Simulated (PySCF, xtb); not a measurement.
Al(H)(F)2(OH2) (AlF2H3O), SMILES O.[F][AlH][F] (of its parts, which are bonded in the computed structure), neutral, multiplicity 1.

GFN2-xTB (xtb) at its own geometry gives an orbital gap of 7.99 eV and a dipole moment of 6.12 D.

Geometry optimised at B3LYP-D3(BJ)/def2-SVP.

Problem. What does PySCF with PBE/def2-TZVPD give? (Estimate from the structure and the level; the computed values follow.)

Solution. gap 5.90 eV (levels -7.65 and -1.76 eV), dipole 3.93 D.
